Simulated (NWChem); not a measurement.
System: CH₄AlF₃O; SMILES of its parts CO.[F][Al]([F])[F]

NWChem input:

```
start job
memory heap 200 mb stack 900 mb global 1100 mb
geometry units angstroms noautoz
  Al    -0.061780     0.608253     0.016253
  F      1.473529     1.162235    -0.325153
  F     -0.841433     1.272154     1.317535
  F     -1.013920     0.141224    -1.266275
  C     -0.016667    -2.336125    -0.054383
  O      0.568946    -1.154040     0.564126
  H      0.159630    -2.327640    -1.131305
  H     -1.085115    -2.278582     0.143306
  H      0.410813    -3.222331     0.417606
  H      1.534006    -1.132818     0.431597
end
basis spherical
  * library def2-svp
end
dft
  xc mn15-l
  iterations 150
  mulliken
end
task dft energy
```

Excerpt of the output:

```
             Northwest Computational Chemistry Package (NWChem) 7.3.0
             --------------------------------------------------------

 C1  symmetry detected

                             Geometry "geometry" -> ""
                             -------------------------

 Output coordinates in angstroms (scale by  1.889725989 to convert to a.u.)

  No.       Tag          Charge          X              Y              Z
 ---- ---------------- ---------- -------------- -------------- --------------
    1 Al                  13.0000    -0.06653902     0.62324269    -0.09022239
    2 F                    9.0000     1.47792073     1.08830440    -0.51329395
    3 F                    9.0000    -0.80977095     1.46209673     1.12874782
    4 F                    9.0000    -1.04883034     0.03057429    -1.29579805
    5 C                    6.0000    -0.10052249    -2.30796381     0.19832564
    6 O                    8.0000     0.52494625    -1.07631818     0.66163847
    7 H                    1.0000     0.06063900    -2.43547863    -0.87343953
    8 H                    1.0000    -1.16415632    -2.19685825     0.39910389
    9 H                    1.0000     0.30996249    -3.14181914     0.77021830
   10 H                    1.0000     1.48825197    -1.09844943     0.51704448

 Effective nuclear repulsion energy (a.u.)     330.0671048136

                                 NWChem DFT Module
                                 -----------------

 Summary of "ao basis" -> "ao basis" (spherical)
 ------------------------------------------------------------------------------
       Tag                 Description            Shells   Functions and Types
 ---------------- ------------------------------  ------  ---------------------
 Al                         def2-svp                 8       18   4s3p1d
 F                          def2-svp                 6       14   3s2p1d
 C                          def2-svp                 6       14   3s2p1d
 O                          def2-svp                 6       14   3s2p1d
 H                          def2-svp                 3        5   2s1p

            General Information
            -------------------
          SCF calculation type: DFT
          Wavefunction type:  closed shell.
          No. of atoms     :    10
          No. of electrons :    58
           Alpha electrons :    29
            Beta electrons :    29
          Charge           :     0
          Spin multiplicity:     1
          Use of symmetry is: off; symmetry adaption is: off
          Maximum number of iterations: 150
          AO basis - number of functions:   108
                     number of shells:    50
          Convergence on energy requested:  1.00D-06
          Convergence on density requested:  1.00D-05
          Convergence on gradient requested:  5.00D-04

              XC Information
              --------------
                       MN15-L Method XC Functional
                        MN15-L Exchange Functional  1.000
                      MN15-L Correlation Potential  1.000

             Grid Information
             ----------------
          Grid used for XC integration:  medium
          Radial quadrature: Mura-Knowles
          Angular quadrature: Lebedev.
          Tag              B.-S. Rad. Rad. Pts. Rad. Cut. Ang. Pts.
          ---              ---------- --------- --------- ---------
          Al                  1.25       88          11.0       590
          F                   0.50       49          12.0       434
          C                   0.70       49          10.0       434
          O                   0.60       49           7.0       434
          H                   0.35       45          12.0       434
          Grid pruning is: on
          Number of quadrature shells:   513
          Spatial weights used:  Erf1

      Superposition of Atomic Density Guess
      -------------------------------------

 Sum of atomic energies:        -653.98203174

      Non-variational initial energy
      ------------------------------

 Total energy =    -655.251763
 1-e energy   =   -1565.988673
 2-e energy   =     580.669805
 HOMO         =      -0.416531
 LUMO         =      -0.020857

     ---------------------------------------------
      Total Density - Mulliken Population Analysis
     ---------------------------------------------

    Atom       Charge   Shell Charges
 -----------   ------   -------------------------------------------------------
    1 Al  13    11.25   2.00  1.99  0.43  0.01  5.93  0.45  0.16  0.27
    2 F    9     9.67   1.99  1.15  0.79  3.56  2.18  0.00
    3 F    9     9.66   1.99  1.15  0.79  3.56  2.17  0.00
    4 F    9     9.67   1.99  1.15  0.79  3.56  2.18  0.00
    5 C    6     5.84   1.99  0.92  0.23  1.81  0.85  0.04
    6 O    8     8.53   1.99  1.06  0.64  2.93  1.90  0.01
    7 H    1     0.91   0.69  0.20  0.02
    8 H    1     0.92   0.69  0.20  0.02
    9 H    1     0.91   0.69  0.20  0.02
   10 H    1     0.63   0.51  0.07  0.05

   convergence    iter        energy       DeltaE   RMS-Dens  Diis-err
 ---------------- ----- ----------------- --------- --------- ---------
 d= 0,ls=0.0,diis     1   -656.9025673767 -9.87D+02  1.43D-02  1.77D+00
 d= 0,ls=0.0,diis     2   -656.8034833401  9.91D-02  8.61D-03  2.91D+00
 d= 0,ls=0.0,diis     3   -657.0488118271 -2.45D-01  8.96D-04  2.94D-02
 d= 0,ls=0.0,diis     4   -657.0509042475 -2.09D-03  3.27D-04  4.28D-03
 d= 0,ls=0.0,diis     5   -657.0512893397 -3.85D-04  7.54D-05  2.47D-04
  Resetting Diis
 d= 0,ls=0.0,diis     6   -657.0513125788 -2.32D-05  1.09D-05  2.66D-06
 d= 0,ls=0.0,diis     7   -657.0513128483 -2.70D-07  6.50D-06  3.14D-07

         Total DFT energy =     -657.051312848321
      One electron energy =    -1570.226287426347
           Coulomb energy =      648.301388457309
    Exchange-Corr. energy =      -65.193518692837
 Nuclear repulsion energy =      330.067104813554

 Numeric. integr. density =       57.999997252199

                       DFT Final Molecular Orbital Analysis
                       ------------------------------------

 Vector   27  Occ=2.000000D+00  E=-3.459360D-01
              MO Center=  6.8D-02,  4.2D-01, -3.6D-01, r^2= 3.7D+00
   Bfn.  Coefficient  Atom+Function         Bfn.  Coefficient  Atom+Function
  ----- ------------  ---------------      ----- ------------  ---------------
    51      0.357906   4 F  py               23     -0.273848   2 F  py
    54     -0.265462   4 F  py               24      0.238912   2 F  pz
    26      0.202598   2 F  py               38      0.186169   3 F  pz
    27     -0.176641   2 F  pz               37     -0.167667   3 F  py
    80     -0.145291   6 O  pz               41     -0.132407   3 F  pz

 Vector   28  Occ=2.000000D+00  E=-3.384916D-01
              MO Center= -1.8D-03,  5.6D-01,  3.0D-01, r^2= 3.7D+00
   Bfn.  Coefficient  Atom+Function         Bfn.  Coefficient  Atom+Function
  ----- ------------  ---------------      ----- ------------  ---------------
    23      0.308506   2 F  py               38      0.297896   3 F  pz
    37     -0.286225   3 F  py               80      0.267017   6 O  pz
    26     -0.230227   2 F  py               40      0.216473   3 F  py
    41     -0.215885   3 F  pz               83      0.213760   6 O  pz
    51      0.184832   4 F  py               54     -0.137282   4 F  py

 Vector   29  Occ=2.000000D+00  E=-3.299254D-01
              MO Center= -2.4D-01,  9.4D-01, -5.2D-03, r^2= 3.1D+00
   Bfn.  Coefficient  Atom+Function         Bfn.  Coefficient  Atom+Function
  ----- ------------  ---------------      ----- ------------  ---------------
    36      0.382873   3 F  px               24     -0.288230   2 F  pz
    39     -0.286791   3 F  px               50     -0.266464   4 F  px
    27      0.219974   2 F  pz               52      0.217314   4 F  pz
    53      0.205099   4 F  px               23     -0.194350   2 F  py
    37      0.172421   3 F  py               55     -0.163289   4 F  pz

 Vector   30  Occ=0.000000D+00  E=-1.213980D-02
              MO Center=  7.1D-01, -8.7D-01,  2.7D-01, r^2= 4.9D+00
   Bfn.  Coefficient  Atom+Function         Bfn.  Coefficient  Atom+Function
  ----- ------------  ---------------      ----- ------------  ---------------
    77     -0.752553   6 O  s                 4      0.689614   1 Al s
   105      0.688905  10 H  s                63     -0.512990   5 C  s
    68      0.339986   5 C  py              100      0.300539   9 H  s
    90      0.242506   7 H  s                95      0.236832   8 H  s
    76     -0.224221   6 O  s                67      0.197833   5 C  px

 Vector   31  Occ=0.000000D+00  E= 4.824966D-02
              MO Center= -3.8D-02,  5.5D-01, -3.2D-01, r^2= 6.2D+00
   Bfn.  Coefficient  Atom+Function         Bfn.  Coefficient  Atom+Function
  ----- ------------  ---------------      ----- ------------  ---------------
     4      1.001144   1 Al s               105     -0.651489  10 H  s
    77      0.497590   6 O  s                63     -0.365848   5 C  s
    95      0.342132   8 H  s                12      0.282593   1 Al py
    68     -0.253650   5 C  py               49     -0.240716   4 F  s
    13     -0.212291   1 Al pz               35     -0.212110   3 F  s

 Vector   32  Occ=0.000000D+00  E= 5.443474D-02
              MO Center= -3.4D-02, -2.3D+00,  2.3D-01, r^2= 6.0D+00
   Bfn.  Coefficient  Atom+Function         Bfn.  Coefficient  Atom+Function
  ----- ------------  ---------------      ----- ------------  ---------------
    63      2.411770   5 C  s               100     -1.314263   9 H  s
    90     -0.962315   7 H  s                95     -0.867445   8 H  s
    77     -0.390614   6 O  s                62      0.342492   5 C  s
     4      0.315873   1 Al s                82      0.206874   6 O  py
    12      0.188562   1 Al py               11      0.185397   1 Al px

[...]
```

Level: MN15-L/def2-SVP. Coordinates come from a B3LYP/6-31G* (spherical d) optimisation.
